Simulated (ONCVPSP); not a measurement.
An all-electron radial function and its pseudo partner (americium (Am))

Columns: radius, all-electron u(r) and pseudo u(r) of the 6d shell (level -14.73 eV) of americium in the configuration [Xe] 4f14 5d10 5f6 6s2 6p6 6d1; LDA (Perdew-Wang 92), scalar-relativistic, ONCV scheme, ONCVPSP 4.0.1.

```json
{"r (bohr)": "0.150", "all-electron": "0.0055", "pseudo": "0.0012"}
{"r (bohr)": "0.300", "all-electron": "0.1708", "pseudo": "0.0095"}
{"r (bohr)": "0.450", "all-electron": "-0.1177", "pseudo": "0.0306"}
{"r (bohr)": "0.600", "all-electron": "-0.2990", "pseudo": "0.0683"}
{"r (bohr)": "0.750", "all-electron": "-0.2708", "pseudo": "0.1233"}
{"r (bohr)": "0.900", "all-electron": "-0.1214", "pseudo": "0.1937"}
{"r (bohr)": "1.050", "all-electron": "0.0654", "pseudo": "0.2750"}
{"r (bohr)": "1.200", "all-electron": "0.2424", "pseudo": "0.3611"}
{"r (bohr)": "1.350", "all-electron": "0.3902", "pseudo": "0.4455"}
{"r (bohr)": "1.500", "all-electron": "0.5042", "pseudo": "0.5219"}
{"r (bohr)": "1.650", "all-electron": "0.5861", "pseudo": "0.5857"}
{"r (bohr)": "1.800", "all-electron": "0.6406", "pseudo": "0.6338"}
{"r (bohr)": "1.950", "all-electron": "0.6723", "pseudo": "0.6653"}
{"r (bohr)": "2.100", "all-electron": "0.6860", "pseudo": "0.6810"}
{"r (bohr)": "2.250", "all-electron": "0.6855", "pseudo": "0.6826"}
{"r (bohr)": "2.400", "all-electron": "0.6741", "pseudo": "0.6728"}
{"r (bohr)": "2.550", "all-electron": "0.6546", "pseudo": "0.6542"}
{"r (bohr)": "2.700", "all-electron": "0.6292", "pseudo": "0.6291"}
{"r (bohr)": "2.850", "all-electron": "0.5996", "pseudo": "0.5996"}
{"r (bohr)": "3.000", "all-electron": "0.5673", "pseudo": "0.5673"}
{"r (bohr)": "3.150", "all-electron": "0.5334", "pseudo": "0.5334"}
{"r (bohr)": "3.300", "all-electron": "0.4988", "pseudo": "0.4988"}
{"r (bohr)": "3.450", "all-electron": "0.4643", "pseudo": "0.4643"}
{"r (bohr)": "3.600", "all-electron": "0.4303", "pseudo": "0.4303"}
{"r (bohr)": "3.750", "all-electron": "0.3973", "pseudo": "0.3973"}
{"r (bohr)": "3.900", "all-electron": "0.3656", "pseudo": "0.3655"}
```

How many radial nodes do the two functions have?

The all-electron 6d function has n − l − 1 = 3 (the table is too coarse to show those close to the nucleus); the pseudo-wave has 0, since the states of the same l below it are removed with the core.

At about which radius was the pseudo-wave matched?

3.00 bohr. The columns agree to 0.0005 from 2.55 bohr on; several derivatives are matched, so the curves merge somewhat inside the radius.

Is the pseudo-wave norm-conserving?

Yes: the ONCV scheme keeps the norm inside the radius equal to the all-electron one, which fixes the energy derivative of the logarithmic derivative at the level.

Cost: the ONCVPSP run behind this needed 5.7 s of wall time on one thread (processor not recorded).
